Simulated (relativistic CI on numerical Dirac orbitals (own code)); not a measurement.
## Level scheme of Fl¹⁰⁸⁺

Calculated at this level of theory: Dirac-Coulomb-Breit CI, separate exchange-only KLI orbitals for each configuration, a model potential for QED, unscaled Slater integrals (own radial code, finite nucleus).

CI space (outside the closed core 1s2): 2s²2p², 2s2p³, 2p⁴, 2s²2p3s, 2s²2p3p, 2s²2p3d, 2p³3s, 2s2p²3s, 2p³3p, 2p³3d, 2s²2p4s, 2s2p²3p, 2s²2p4p, 2s²3s², 2s²2p4d, 2s²2p4f. Levels of other configurations are missing.

The lowest level is 2s²2p² ³P0, with 67 % of that term; Hund's rules for 2s²2p² give ³P with J = 0, in agreement.

| No. | Configuration | Term | J | E (eV) | % | Next component (%) | jj configuration (%) |
| --- | --- | --- | --- | --- | --- | --- | --- |
| 1 | 2s²2p² | ³P | 0 | 0.0 | 67 | 33 ¹S | 2p1/2^2 (100) |
| 2 | 2s²2p² | ³P | 1 | 12433.1 | 100 |  | 2p1/2 2p3/2 (100) |
| 3 | 2s²2p² | ¹D | 2 | 12440.5 | 66 | 34 ³P | 2p1/2 2p3/2 (100) |
| 4 | 2s2p³(2P°) | ³P° | 2 | 12971.3 | 50 | 23 ⁵S° | 2s 2p3/2 (100) |
| 5 | 2s2p³(2P°) | ¹P° | 1 | 13144.6 | 33 | 28 ³D° | 2s 2p3/2 (100) |
| 6 | 2s²2p² | ³P | 2 | 25026.1 | 66 | 33 ¹D | 2p3/2^2 (99) |
| 7 | 2s²2p² | ¹S | 0 | 25150.9 | 66 | 33 ³P | 2p3/2^2 (99) |
| 8 | 2s2p³(4S°) | ⁵S° | 2 | 25397.0 | 52 | 45 ³D° | 2s 2p1/2 2p3/2^2 (100) |
| 9 | 2s2p³(2D°) | ³D° | 3 | 25429.7 | 100 |  | 2s 2p1/2 2p3/2^2 (100) |
| 10 | 2s2p³(2P°) | ³P° | 0 | 25600.9 | 100 |  | 2s 2p1/2 2p3/2^2 (100) |
| 11 | 2s2p³(2D°) | ¹D° | 2 | 25631.9 | 74 | 22 ³D° | 2s 2p1/2 2p3/2^2 (100) |
| 12 | 2s2p³(4S°) | ³S° | 1 | 25636.5 | 46 | 37 ³D° | 2s 2p1/2 2p3/2^2 (100) |
| 13 | 2s2p³(2P°) | ³P° | 1 | 25639.0 | 55 | 28 ¹P° | 2s 2p1/2 2p3/2^2 (100) |
| 14 | 2p⁴ | ³P | 2 | 26206.9 | 66 | 33 ¹D | 2p3/2^2 (99) |
| 15 | 2p⁴ | ¹S | 0 | 26333.3 | 66 | 33 ³P | 2p3/2^2 (99) |
| 16 | 2s²2p3s | ³P° | 0 | 32225.5 | 100 |  | 2p1/2 3s (100) |
| 17 | 2s²2p3s | ³P° | 1 | 32226.3 | 67 | 33 ¹P° | 2p1/2 3s (100) |
| 18 | 2s²2p3p | ³D | 1 | 32359.7 | 74 | 22 ¹P | 2p1/2 3p1/2 (100) |
| 19 | 2s²2p3p | ³P | 0 | 32494.5 | 65 | 32 ¹S | 2p1/2 3p1/2 (97) |
| 20 | 2s2p²(3P)<4P>3s | ⁵P | 1 | 32738.6 | 38 | 33 ³S | 2s 2p1/2^2 3s (100) |
| 21 | 2s2p²(3P)<4P>3s | ³P | 0 | 32842.2 | 65 | 32 ¹S | 2s 2p1/2^2 3s (97) |
| 22 | 2s2p²(1S)<2S>3p | ³P° | 1 | 32898.3 | 33 | 19 ⁵D° | 2s 2p1/2^2 3p1/2 (100) |
| 23 | 2s2p²(1S)<2S>3p | ³P° | 0 | 32909.7 | 55 | 38 ⁵D° | 2s 2p1/2^2 3p1/2 (100) |
| 24 | 2s²2p3p | ³D | 2 | 36088.0 | 50 | 33 ¹D | 2p1/2 3p3/2 (100) |
| 25 | 2s²2p3p | ³P | 1 | 36092.0 | 50 | 30 ³S | 2p1/2 3p3/2 (100) |
| 26 | 2s²2p3d | ³F° | 2 | 36192.2 | 75 | 20 ¹D° | 2p1/2 3d3/2 (100) |
| 27 | 2s²2p3d | ³D° | 1 | 36217.7 | 50 | 33 ¹P° | 2p1/2 3d3/2 (100) |
| 28 | 2s2p²(1S)<2S>3p | ³P° | 2 | 36604.0 | 38 | 17 ⁵P° | 2s 2p1/2^2 3p3/2 (100) |
| 29 | 2s2p²(3P)<4P>3p | ³D° | 1 | 36622.5 | 28 | 27 ³P° | 2s 2p1/2^2 3p3/2 (100) |
| 30 | 2s²2p3d | ³F° | 3 | 36932.0 | 45 | 33 ¹F° | 2p1/2 3d5/2 (100) |
| 31 | 2s²2p3d | ³P° | 2 | 36932.0 | 48 | 35 ³D° | 2p1/2 3d5/2 (100) |
| 32 | 2s2p³(2P°) | ³P° | 2 | 38132.0 | 50 | 22 ⁵S° | 2s 2p3/2^3 (100) |
| 33 | 2s2p³(2P°) | ¹P° | 1 | 38305.1 | 34 | 27 ³D° | 2s 2p3/2^3 (100) |
| 34 | 2p⁴ | ³P | 1 | 38749.1 | 100 |  | 2p1/2 2p3/2^3 (100) |
| 35 | 2p⁴ | ¹D | 2 | 38756.8 | 67 | 33 ³P | 2p1/2 2p3/2^3 (100) |
| 36 | 2s²2p4s | ³P° | 1 | 42961.5 | 67 | 33 ¹P° | 2p1/2 4s (100) |
| 37 | 2s²2p4s | ³P° | 0 | 42962.4 | 100 |  | 2p1/2 4s (100) |
| 38 | 2s²2p4p | ³D | 1 | 43015.0 | 74 | 22 ¹P | 2p1/2 4p1/2 (100) |
| 39 | 2s²2p4p | ³P | 0 | 43063.8 | 67 | 33 ¹S | 2p1/2 4p1/2 (100) |
| 40 | 2s²2p4p | ³D | 2 | 44538.3 | 50 | 33 ¹D | 2p1/2 4p3/2 (100) |
| 41 | 2s²2p4p | ³P | 1 | 44540.5 | 50 | 30 ³S | 2p1/2 4p3/2 (100) |
| 42 | 2s²2p4d | ³F° | 2 | 44579.5 | 75 | 20 ¹D° | 2p1/2 4d3/2 (100) |
| 43 | 2s²2p4d | ³D° | 1 | 44590.6 | 50 | 33 ¹P° | 2p1/2 4d3/2 (100) |
| 44 | 2s²2p3s | ³P° | 2 | 44867.8 | 95 | 2 2s²2p4d ³P° | 2p3/2 3s (95) |
| 45 | 2s²2p3s | ¹P° | 1 | 44887.7 | 66 | 33 ³P° | 2p3/2 3s (98) |
| 46 | 2s²2p4d | ³F° | 3 | 44896.7 | 44 | 33 ¹F° | 2p1/2 4d5/2 (100) |
| 47 | 2s²2p4d | ³P° | 2 | 44897.5 | 46 | 34 ³D° | 2p1/2 4d5/2 (97) |
| 48 | 2s²2p4f | ³G | 3 | 44913.0 | 73 | 19 ¹F | 2p1/2 4f5/2 (100) |
| 49 | 2s²2p4f | ³F | 2 | 44914.1 | 44 | 33 ¹D | 2p1/2 4f5/2 (100) |
| 50 | 2s²2p3p | ³D | 2 | 45051.3 | 47 | 32 ¹D | 2p3/2 3p1/2 (95) |
| 51 | 2s²2p3p | ³P | 1 | 45052.9 | 47 | 28 ³S | 2p3/2 3p1/2 (95) |
| 52 | 2s²2p4f | ³G | 4 | 45054.2 | 42 | 33 ¹G | 2p1/2 4f7/2 (100) |
| 53 | 2s²2p4f | ³D | 3 | 45054.6 | 54 | 30 ³F | 2p1/2 4f7/2 (100) |
| 54 | 2s2p²(3P)<4P>3s | ⁵P | 2 | 45179.5 | 83 | 8 ³P | 2s 2p1/2 2p3/2 3s (99) |
| 55 | 2s2p²(1D)<2D>3s | ³D | 3 | 45207.7 | 66 | 34 ⁵P | 2s 2p1/2 2p3/2 3s (100) |
| 56 | 2s2p²(3P)<4P>3s | ³P | 1 | 45246.7 | 58 | 23 ⁵P | 2s 2p1/2 2p3/2 3s (97) |
| 57 | 2s2p²(1D)<2D>3s | ³D | 2 | 45274.7 | 40 | 38 ³P | 2s 2p1/2 2p3/2 3s (99) |
| 58 | 2s2p²(3P)<4P>3p | ⁵P° | 1 | 45327.4 | 39 | 30 ⁵D° | 2s 2p1/2 2p3/2 3p1/2 (100) |
| 59 | 2s2p²(3P)<4P>3p | ⁵D° | 2 | 45333.5 | 43 | 28 ³D° | 2s 2p1/2 2p3/2 3p1/2 (100) |
| 60 | 2s2p²(3P)<4P>3p | ³D° | 3 | 45349.5 | 32 | 29 ³F° | 2s 2p1/2 2p3/2 3p1/2 (100) |
| 61 | 2s2p²(1D)<2D>3s | ³D | 1 | 45389.0 | 51 | 43 ¹P | 2s 2p1/2 2p3/2 3s (100) |
| 62 | 2s2p²(3P)<2P>3s | ³P | 0 | 45394.4 | 100 |  | 2s 2p1/2 2p3/2 3s (100) |
| 63 | 2s2p²(1D)<2D>3s | ¹D | 2 | 45418.5 | 43 | 36 ³P | 2s 2p1/2 2p3/2 3s (99) |
| 64 | 2s2p²(3P)<2P>3s | ³P | 1 | 45424.9 | 77 | 13 ⁵P | 2s 2p1/2 2p3/2 3s (99) |
| 65 | 2s2p²(1D)<2D>3p | ³P° | 2 | 45483.9 | 42 | 17 ¹D° | 2s 2p1/2 2p3/2 3p1/2 (99) |
| 66 | 2s2p²(3P)<2P>3p | ³D° | 1 | 45518.9 | 58 | 16 ³P° | 2s 2p1/2 2p3/2 3p1/2 (100) |
| 67 | 2s2p²(1D)<2D>3p | ³F° | 2 | 45519.0 | 40 | 27 ³D° | 2s 2p1/2 2p3/2 3p1/2 (100) |
| 68 | 2s2p²(3P)<2P>3p | ³P° | 0 | 45521.5 | 50 | 28 ⁵D° | 2s 2p1/2 2p3/2 3p1/2 (100) |
| 69 | 2s2p²(3P)<2P>3p | ¹P° | 1 | 45659.9 | 28 | 27 ³D° | 2s 2p1/2 2p3/2 3p1/2 (98) |
| 70 | 2p³(2P°)3s | ³P° | 2 | 45927.4 | 49 | 22 ⁵S° | 2p3/2 3s (98) |

Energies count from the lowest computed level; ° marks odd parity. Percentages are summed over parent terms; the parents shown are those of the largest component, closed shells are left out there, and <> holds an intermediate term. Filled j subshells are mostly left out of the jj labels.

The mean weight of the leading LS term, summed over parents, in these 70 levels is 59 %, and that of the leading jj configuration (from the same eigenvectors) 99 %, so jj coupling describes them better and the LS labels are nominal.

At this charge energies of transitions that change n are usually good to better than 1 %, and those within a shell (Δn = 0) to a few per cent.

LS names give the leading component of a level, which can be under half, so a name can repeat, a term be missing and a line seem to break the LS rules.

Cost: the run behind this took 0.58 s on one thread (processor not recorded).
